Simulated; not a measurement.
All-electron atom: P in [Ne] 3s2 3p3 (the NIST ground configuration). Calculated with a radial shooting solver on a logarithmic mesh with Libxc functionals: non-relativistic Kohn-Sham, TPSS, spin-polarised, spherical densities, point nucleus; open shells are filled with parallel spins first; meta-GGA in the generalised Kohn-Sham scheme.

Normalised radial functions P(r) = r R(r), r in bohr:

r         2p down  3s down
0.006253   0.0040   0.0507
0.009107   0.0082   0.0707
0.01337    0.0172   0.0971
0.01947    0.0349   0.1284
0.02836    0.0694   0.1617
0.04131    0.1341   0.1884
0.06016    0.2489   0.1920
0.08763    0.4366   0.1485
0.1276     0.7079   0.0354
0.1859     1.0321  -0.1425
0.2707     1.3074  -0.3182
0.3943     1.3690  -0.3554
0.5743     1.1217  -0.1364
0.8364     0.6640   0.2958
1.218      0.2531   0.6859
1.774      0.0546   0.7628
2.584      0.0052   0.5181
3.763      0.0002   0.2150
5.481      0.0000   0.0486
7.983      0.0000   0.0049

2p down: eigenvalue -124.29 eV, 0 radial nodes, <r> = 0.485 bohr, 90 % of the charge inside 0.811 bohr. 3s down: eigenvalue -11.901 eV, 2 radial nodes at r = 0.139, 0.655 bohr, <r> = 1.94 bohr, 90 % of the charge inside 2.97 bohr.

The run behind this took 0.19 s (wall time) on one thread (processor not recorded).
